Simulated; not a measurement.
`COC(=O)C1CC1` + H₂ → `C1CC1` + `COC=O` at 298.15 K and 1 bar (hydrogenolysis of a C–C bond).

Program: an electronic-structure code. Geometries: PBE0-D4/def2-TZVP. ΔE: electronic, gas phase. CCSD(T)/CBS is the MP2 limit (def2-TZVPP, def2-QZVPP) plus CCSD(T) − MP2 in def2-TZVPP, frozen cores. This one scheme is used for every species. One conformer a species, not always the lowest.

```tsv
species	CCSD(T)/CBS energy (Eh)	H − E (kJ/mol)	S (J/(mol·K))
`COC(=O)C1CC1`	-345.39961	351.1	353.5
H₂	-1.17544	35.1	130.4
`C1CC1`	-117.73368	225.4	236.9
`COC=O`	-228.84804	177.9	283.9
```

H − E and S are ideal-gas, rigid-rotor, harmonic terms from PBE0-D4/def2-TZVP, for one conformer and one mirror image of each species. For small species the MP2-based limit differs from directly extrapolated CCSD(T) by up to some mEh (0.8 for H₂); such offsets cancel only in part. 1 Eh = 2625.50 kJ/mol, R = 8.31446 J/(mol·K).

Task: By hand: ΔE, ΔH, ΔS and ΔG.

Result: ΔE = (-117.73368) + (-228.84804) − (-345.39961) − (-1.17544) = -0.00667 Eh = -17.5 kJ/mol. Δ(H − E) = 225.4 + 177.9 − 351.1 − 35.1 = 17.1, so ΔH = -0.4 kJ/mol. ΔS = 236.9 + 283.9 − 353.5 − 130.4 = 36.9 J/(mol·K). ΔG = -0.4 − 298.15 × (36.9)/1000 = -11.4 kJ/mol.

Task: By hand: the equilibrium constant, and the temperature at which ΔG would vanish if ΔH and ΔS stayed fixed.

Result: log₁₀ K = −ΔG/(RT ln 10) = 2.0. ΔH and −TΔS have one sign here, so there is no such temperature.

TΔS isn't small against ΔH here. A doubt of 5 kJ/mol in ΔE shifts log₁₀ K by 0.9 here. Other conformers and mirror images would add mixing entropy, several J/(mol·K) or more a flexible species. These are equilibria of isolated gas molecules and say nothing of rates. Largest T1 diagnostic: 0.015 (customary marks: 0.02 for closed shells, 0.045 for open ones).

Wall times of runs on species here (2 to 15 atoms): CCSD(T)/def2-QZVPP single point, 0.15 s on 2 threads; PBE0-D4/def2-TZVP relaxation (4 runs), 0.15 to 26 s each on 2 threads, plus one NVIDIA H100 GPU for one of the runs; MP2/def2-QZVPP single point (3 runs), 4 to 16 s each on 2 threads, plus one NVIDIA H100 GPU for one of the runs; PBE0-D4/def2-TZVP vibrational analysis (4 runs), 0.15 s to 4.7 min each on 2 threads, plus one NVIDIA H100 GPU for one of the runs. The processor was AMD EPYC 7R13 (where recorded). Some hosts and some GPUs were shared, and the program was a development build.
